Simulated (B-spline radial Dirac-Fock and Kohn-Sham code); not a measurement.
Level of theory: multi-electron Dirac-Fock with separately optimised hole states, Breit and Lamb-shift corrections added in first order; a radial B-spline solver. Correlation energy is missing from these numbers.

Question: An atom or ion in its tabulated ground configuration has these computed binding energies (the last is its least bound level). Which is it?

```
level  binding energy (eV)
   1s              76765.2
   2s              17361.9
2p1/2              16841.2
2p3/2              15377.7
   3s               6987.1
   3p               6561.0
```

Answer: Re⁶¹⁺: Z = 75 with 14 electrons, [Ne] 3s2 3p2. The hydrogen-like estimate √(E/Ry) = 75.1 for the K level lies 0.1 above Z (screening lowers it, relativity raises it); the outermost level, at 6561.0 eV, fixes the charge.

Question: An atom or ion in its tabulated ground configuration has these computed binding energies (the last is its least bound level). Which is it?

```csv
level,binding energy (eV)
K,65297.9
L2,12305.0
M1,4346.7
M2,4119.5
M4,3502.7
M5,3448.7
N1,2067.5
```

Answer: Lu⁴¹⁺: Z = 71 with 30 electrons, [Ar] 3d10 4s2. The hydrogen-like estimate √(E/Ry) = 69.3 for the K level lies 1.7 below Z (screening lowers it, relativity raises it); the outermost level, at 2067.5 eV, fixes the charge.

Question: An atom or ion in its tabulated ground configuration has these computed binding energies (the last is its least bound level). Which is it?

| level | binding energy (eV) |
| --- | --- |
| K | 184701.3 |
| L1 | 47262.9 |
| L2,3 | 40953.3 |

Answer: Bh¹⁰²⁺: Z = 107 with 5 electrons, [He] 2s2 2p1. The hydrogen-like estimate √(E/Ry) = 116.5 for the K level lies 9.5 above Z (screening lowers it, relativity raises it); the outermost level, at 40953.3 eV, fixes the charge.

Question: An atom or ion in its tabulated ground configuration has these computed binding energies (the last is its least bound level). Which is it?

```
level  binding energy (eV)
    K              78683.5
   L1              17585.0
   L2              17045.0
   M1               6977.0
 M2,3               6508.9
```

Answer: Os⁶⁰⁺: Z = 76 with 16 electrons, [Ne] 3s2 3p4. The hydrogen-like estimate √(E/Ry) = 76.0 for the K level lies 0.0 above Z (screening lowers it, relativity raises it); the outermost level, at 6508.9 eV, fixes the charge.

Question: An atom or ion in its tabulated ground configuration has these computed binding energies (the last is its least bound level). Which is it?

| level | binding energy (eV) |
| --- | --- |
| 2s | 4548.4 |
| 2p1/2 | 4234.2 |
| 3p1/2 | 835.8 |
| 3p3/2 | 793.3 |
| 4s | 219.1 |
| 4p3/2 | 166.8 |
| 4d | 95.02 |

Answer: Sn⁵⁺: Z = 50 with 45 electrons, [Kr] 4d9.
